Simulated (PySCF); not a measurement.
Predicted microwave data (PBE0-D3(BJ)/def2-SVP geometry optimisation, gas phase (PySCF 2.14.0)) for one isomer of C6H9N:

```
Rotational constants : A = 5312, B = 1959, C = 1702 MHz
Dipole components    : |μa| = 3.86 D, |μb| = 0.13 D, |μc| = 1.48 D
Inertial defect      : -56.12 u·Å²
κ                    : -0.86
```

Question: Which candidate fits, each taken in the one conformer that was computed?
A. `[CH2:1]=[C:2]1[CH2:3][C@@H:4]1/[CH:5]=[N:6]/[CH3:7]` with C3–C4–C5–N6 148°
B. `[NH2:1][C@@H:2]1[CH:3]=[CH:4][C@H:5]2[CH2:6][C@@H:7]12` with H–N1–C2–C3 180° and 63°
C. `[N:1]#[C:2][CH:3]1[CH2:4][CH2:5][CH2:6][CH2:7]1` with C2–C3–C4–C5 103°, C3–C4–C5–C6 38°, C4–C5–C6–C7 -43°, C5–C6–C7–C3 31°
D. `[NH2:1][C@H:2]1[CH:3]=[CH:4][CH:5]=[CH:6][CH2:7]1` with H–N1–C2–C3 176° and -67°, N1–C2–C3–C4 160°, C3–C4–C5–C6 -14°, C5–C6–C7–C2 31°, N1–C2–C7–C6 -170°
E. `[CH3:1][CH2:2][n:3]1[cH:4][cH:5][cH:6][cH:7]1` with C1–C2–N3–C4 -87°

Answer: C. It is N#CC1CCCC1, an asymmetric top, point group C1. The candidates at the same level (rigid rotor, commonest isotopes):

```
                    SMILES  A (MHz)  B (MHz)  C (MHz)  μa (D)  μb (D)  μc (D)  Δ (u·Å²)  point group                        rotor
                N#CC1CCCC1     5312     1959     1702    3.86    0.13    1.48    -56.12           C1               asymmetric top
        C=C1C[C@@H]1/C=N/C     6825     1314     1187    0.54    0.06    1.25    -32.88           C1  near-prolate asymmetric top
                 CCn1cccc1     6535     1959     1705    2.24    0.00    0.36    -38.94           Cs               asymmetric top
N[C@@H]1C=C[C@H]2C[C@@H]12     4783     2700     2071    0.73    1.01    0.71    -48.88           C1               asymmetric top
           N[C@H]1C=CC=CC1     5007     2461     1733    0.04    1.26    0.52    -14.73           C1               asymmetric top
```

`C=C1C[C@@H]1/C=N/C` has B 33 % too low; `CCn1cccc1` has A 23 % too high; `N[C@@H]1C=C[C@H]2C[C@@H]12` has B 38 % too high; `N[C@H]1C=CC=CC1` has B 26 % too high. No structure here is proved a minimum.

Run times: 5 timed runs behind this (PBE0-D3(BJ)/def2-SVP geometry optimisation; inputs of 16 atoms) needed 26 to 93 s of wall time each (median 52 s), on one thread (processor not recorded).
